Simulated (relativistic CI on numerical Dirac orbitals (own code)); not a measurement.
## Energy levels of Db XXIII

These numbers are calculated, not measured: Dirac-Coulomb-Breit CI, KLI orbitals optimised for each configuration, model QED, unscaled Slater integrals (own radial code, finite nucleus).

Configuration list (outside the closed core [Xe] 4f14): 5d10.5f3.6s2, 5d10.5f4.6s, 5d10.5f3.6s.6p, 5d10.5f2.6s2.6p, 5d10.5f3.6s.6d, 5d10.5f2.6s.6p2, 5d10.5f2.6s2.5g, 5d9.5f4.6s2, 5d10.5f4.6d, 5d10.5f2.6s2.6d, 5d10.5f3.6s.6f, 5d10.5f.6s2.6p.6d, 5d10.5f.6s2.5g.6p, 5d10.5f2.6s2.7s, 5d10.5f2.6s2.6f, 5d10.5f3.6s.7s, 5d10.5f2.6s2.7p, 5d10.5f.6s2.6p.6g, 5d10.5f.6s2.6d.6f, 5d10.5f2.6s2.8s, 5d10.5f2.6s2.7f, 5d10.5f2.6s2.9s, 5d10.5f.6s2.6p2, 5d10.5f.6s.6p3, 5d10.6s2.6p3, 5d10.5f.6s.6p2.6d, 5d10.6s2.5g.6p2, 5d10.5f.6s2.6d2, 5d10.5f.6s.6p.6d2, 5d10.6s2.6p.6d2, 5d10.5f.6s.6d3, 5d10.6s2.5g.6d2. Double excitations out of closed p, d and f shells are left out; levels of such configurations are missing from the list, as are those of other unlisted configurations, and high levels can miss mixing partners.

The lowest level is 5d10.5f3.6s2 4I°_9/2, with 69 % of that term; Hund's rules for 5d10.5f3.6s2 give 4I° with J = 9/2, in agreement.

```tsv
No.	Configuration	Term	J	E (eV)	%	Next component (%)	Landé g
1	5d10.5f3.6s2	4I°	9/2	0.0000	69	26 2H°	0.792
2	5d10.5f3.6s2	4F°	3/2	2.9304	41	38 2D°	0.765
3	5d10.5f3.6s2	4I°	11/2	3.9807	90	9 2H°	0.975
4	5d10.5f3.6s2	4G°	5/2	4.7845	49	25 2F°	0.783
5	5d10.5f3.6s2	2G°	9/2	5.7668	35	23 4I°	1.006
6	5d10.5f3.6s2	4I°	13/2	6.3538	61	33 2K°	1.046
7	5d10.5f3.6s2	4S°	3/2	6.6718	43	27 4F°	1.363
8	5d10.5f3.6s2	4F°	5/2	6.7216	63	21 4G°	0.957
9	5d10.5f3.6s2	2G°	7/2	6.9444	51	30 4F°	1.010
10	5d10.5f3.6s2	2K°	15/2	7.9772	43	33 4I°	1.080
11	5d10.5f3.6s2	4G°	7/2	8.0942	64	24 4F°	1.063
12	5d10.5f3.6s2	2H°	11/2	9.2233	42	33 2I°	1.069
13	5d10.5f3.6s2	4D°	1/2	9.2347	54	46 2P°	0.301
14	5d10.5f3.6s2	4D°	3/2	9.2680	43	33 2D°	1.063
15	5d10.5f3.6s2	4D°	5/2	9.3196	39	36 2D°	1.140
16	5d10.5f3.6s2	2K°	13/2	9.7289	56	39 4I°	1.006
17	5d10.5f3.6s2	4F°	9/2	9.7346	36	24 2H°	1.145
18	5d10.5f3.6s2	4G°	9/2	11.0735	42	36 2H°	1.074
19	5d10.5f3.6s2	2G°	7/2	11.3295	45	43 4F°	1.053
20	5d10.5f3.6s2	2L°	15/2	11.3819	52	48 4I°	1.063
21	5d10.5f4.6s	6I	7/2	11.4718	67	26 4H	0.532
22	5d10.5f3.6s2	2H°	11/2	11.6575	72	16 2I°	1.063
23	5d10.5f3.6s2	2D°	3/2	11.8168	34	31 4S°	1.241
24	5d10.5f3.6s2	2D°	5/2	12.7211	72	16 4F°	1.183
25	5d10.5f4.6s	6I	9/2	12.8533	56	21 4H	0.886
26	5d10.5f3.6s2	2H°	9/2	13.2873	57	18 4G°	1.040
27	5d10.5f3.6s2	2P°	1/2	13.4630	54	45 4D°	0.358
28	5d10.5f3.6s2	4G°	11/2	13.4748	48	31 2I°	1.124
29	5d10.5f3.6s2	4D°	7/2	13.5208	80	12 2F°	1.354
30	5d10.5f3.6s2	2I°	13/2	14.0292	89	11 2K°	1.060
31	5d10.5f3.6s2	2D°	3/2	14.4179	46	35 4D°	1.011
32	5d10.5f3.6s2	2L°	17/2	14.5695	100		1.057
33	5d10.5f4.6s	4F	3/2	14.5944	35	21 6G	0.611
34	5d10.5f4.6s	6F	5/2	15.0307	22	21 4F	1.204
35	5d10.5f3.6s2	2F°	5/2	15.1309	51	32 4D°	1.005
36	5d10.5f4.6s	6I	11/2	15.2058	77	12 4H	1.037
37	5d10.5f3.6s2	2K°	15/2	15.7862	56	25 2L°	1.059
38	5d10.5f3.6s2	2G°	9/2	15.9220	62	17 4F°	1.127
39	5d10.5f4.6s	6I	9/2	16.2256	30	16 4I	0.971
40	5d10.5f4.6s	6F	1/2	16.4852	74	24 4D	-0.467
41	5d10.5f4.6s	6I	13/2	16.7931	65	20 4K	1.102
42	5d10.5f4.6s	4G	7/2	17.0333	29	16 6F	1.003
43	5d10.5f4.6s	6F	3/2	17.1758	40	32 6G	0.670
44	5d10.5f3.6s2	2G°	7/2	17.3822	56	36 2F°	1.008
45	5d10.5f4.6s	6G	5/2	17.5533	45	23 4G	0.897
```

Energies count from the lowest computed level; ° marks odd parity.

The mean weight of the leading LS term, summed over parents, in these 45 levels is 54 %, and that of the leading jj configuration (from the same eigenvectors) 83 %, so jj coupling describes them better and the LS labels are nominal.

At this charge transitions that keep the count of f electrons are usually good to a few per cent. Terms inside the open d or f shell come out 10 to 20 % too wide with unscaled integrals. Levels that differ in their count of f electrons can be misplaced by several ten thousand cm⁻¹, since the correlation energy of f electrons is missing or only estimated; rates across such gaps can be off by orders of magnitude.

LS names give the leading component of a level, which can be under half, so a name can repeat, a term be missing and a line seem to break the LS rules.

The calculation behind this took 16 s (wall time) on one thread of Arm Neoverse N1. The host was shared, so the time is rough.
